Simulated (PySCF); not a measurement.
C2H6B, doublet, at a GFN2-xTB geometry.

Input for PySCF:
```python
from pyscf import gto, scf

mol = gto.M(
    atom='''
C     1.377485   -0.084532    0.140484
B     0.026495    0.295237   -0.545836
C    -1.386433   -0.015166    0.043839
H     1.608413   -1.117196   -0.130346
H     2.240368    0.510696   -0.157208
H     1.318838   -0.054615    1.231789
H    -1.408602   -0.945623    0.617460
H    -2.199719   -0.057752   -0.680201
H    -1.638091    0.786494    0.741750
''',
    basis='def2-svp',
    charge=0,
    spin=1,
    verbose=4,
)

mf = scf.UHF(mol)
mf = mf.density_fit(auxbasis='def2-universal-jkfit')
mf.kernel()
```

What does this run give for the total energy, Mulliken (on the basis functions themselves) charges in atom order, number of basis functions, dipole moment, nuclear repulsion energy, <S^2>?


* **total energy**: -2824.0995 eV
* **Mulliken (on the basis functions themselves) charges in atom order**: C1 -0.21, B2 0.14, C3 -0.21, H4 0.05, H5 0.05, H6 0.04, H7 0.04, H8 0.05, H9 0.05
* **number of basis functions**: 72
* **dipole moment**: 0.91 D
* **nuclear repulsion energy**: 60.8118 Eh
* **<S^2>**: 0.753

These values belong to the state on which the SCF converged, which isn't shown to be the lowest.
